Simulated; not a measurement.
CH₄FNOSi (`OC1(F)N[SiH2]1`). Charge 0, multiplicity 1.

Cartesian coordinates in Å:
```
O 1.7926 -0.1814 0.3426
C 0.5823 0.2864 -0.0620
F 0.7066 1.5926 -0.4993
N -0.5437 0.1063 0.8097
Si -0.8492 -0.6874 -0.7001
H 1.9815 0.1739 1.2212
H -0.9625 0.9110 1.2549
H -1.7175 -0.0428 -1.7102
H -0.9900 -2.1584 -0.6567
```

(1) What are the harmonic wavenumbers in cm⁻¹ at PBE0-D4/def2-TZVP (finite differences of forces, unscaled)? (Estimate.)

(2) Is this a minimum?

(3) Give the ideal-gas thermochemistry at 298.15 K and 1 bar (rigid rotor, harmonic oscillator; point group C1, symmetry number 1).

(4) And at 400, 500, 600, 800 and 1000 K?

## Answers

(1) The calculation gave: 206, 222, 348, 415, 456, 533, 560, 642, 672, 721, 772, 943, 965, 1059, 1167, 1274, 1373, 2250, 2269, 3596, 3774.

(2) Yes, all 21 modes are real.

(3) Zero-point energy 144.8 kJ/mol; H(298) − E = 162.6 kJ/mol; entropy 314.3 J/(mol·K), of which translation 165.4, rotation 108.6, vibration 40.3; G(298) − E = 68.9 kJ/mol.

(4) 
```json
{"T (K)": "400", "H − E (kJ/mol)": "173.6", "S (J/mol/K)": "345.9", "G − E (kJ/mol)": "35.2"}
{"T (K)": "500", "H − E (kJ/mol)": "186.2", "S (J/mol/K)": "373.9", "G − E (kJ/mol)": "-0.8"}
{"T (K)": "600", "H − E (kJ/mol)": "200.0", "S (J/mol/K)": "399.1", "G − E (kJ/mol)": "-39.5"}
{"T (K)": "800", "H − E (kJ/mol)": "230.5", "S (J/mol/K)": "442.8", "G − E (kJ/mol)": "-123.8"}
{"T (K)": "1000", "H − E (kJ/mol)": "263.5", "S (J/mol/K)": "479.6", "G − E (kJ/mol)": "-216.1"}
```

Wall times of runs on this molecule (9 atoms): PBE0-D4/def2-TZVP relaxation, 73 s; PBE0-D4/def2-TZVP vibrational analysis, 2.9 min. They ran on 2 threads of Arm Neoverse V1. The hosts were shared, and the program was a development build.
